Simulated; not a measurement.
The same path of AlFH4NOP (9 atoms, charge 0, multiplicity 1) was run 3 times with different band settings. Lost on the way: P4–H8. Made: O5–H8.

The calculation used an electronic-structure code, RKS PBE-D4/def2-SVP.

Relaxed end points:

```xyz
9
Properties=species:S:1:pos:R:3
N 1.435 0.984 -0.205
Al 0.889 -0.624 0.303
F 1.973 -1.720 0.977
P -1.341 -1.215 -0.140
O -1.810 0.416 -0.437
H 0.768 1.672 -0.562
H 2.368 1.390 -0.117
H -1.673 -1.326 1.270
H -2.520 0.378 -1.105
```

```xyz
9
Properties=species:S:1:pos:R:3
N 1.386 0.957 -0.047
Al 1.066 -0.786 0.189
F 2.424 -1.759 0.446
P -1.006 -1.743 0.171
O -1.867 0.100 -0.155
H 0.677 1.669 -0.229
H 2.316 1.381 -0.028
H -2.497 0.183 0.590
H -2.413 -0.047 -0.954
```

Common settings: optimiser quadratic models (default); start path through a guess of the saddle point; force threshold 0.03 eV/Å; iteration limit 60; end points relaxed.

| run | movable images | climbing image | spring |
| --- | --- | --- | --- |
| 1 | 7 | yes | 5.0 eV/Å² |
| 2 | 7 | yes | 0.5 eV/Å² |
| 3 | 8 | no | 5.0 eV/Å² |

Q: What does each run give, and how far can it be trusted?

A: Run 1: converged after 20 iterations, highest image 2.089 eV above the first end. A vibrational analysis at the climbing image gives one clearly imaginary mode, 1165i cm⁻¹: a first-order saddle point.
Run 2: converged after 18 iterations, highest image 2.089 eV above the first end. Another band between the same ends (7 images) ends at a top of the same energy, where a vibrational analysis finds 1 clearly imaginary mode.
Run 3: converged after 17 iterations, highest image 2.039 eV above the first end. No image climbed, so the highest image needn't sit at the top of the path.
The orbitals stay closed-shell, which can raise the energy where a bond breaks towards radicals; this wasn't checked here.

Wall-clock times: PBE-D4/def2-SVP relaxation (2 runs, 9 atoms), 38 to 41 s each; PBE-D4/def2-SVP vibrational analysis, 49 s; PBE-D4/def2-SVP path search (3 runs, 9 atoms), 3.4 to 4.3 min each. They ran on 2 threads of Intel Xeon Platinum 8488C (Sapphire Rapids). Launch command: `dft run input.yaml --threads 2 --pin off --max-ram 3072MiB --backend cpu --events-out ev --progress --plain --runs-dir out`. This isn't a like-for-like benchmark. The hosts were shared with other jobs. The program was a development build.
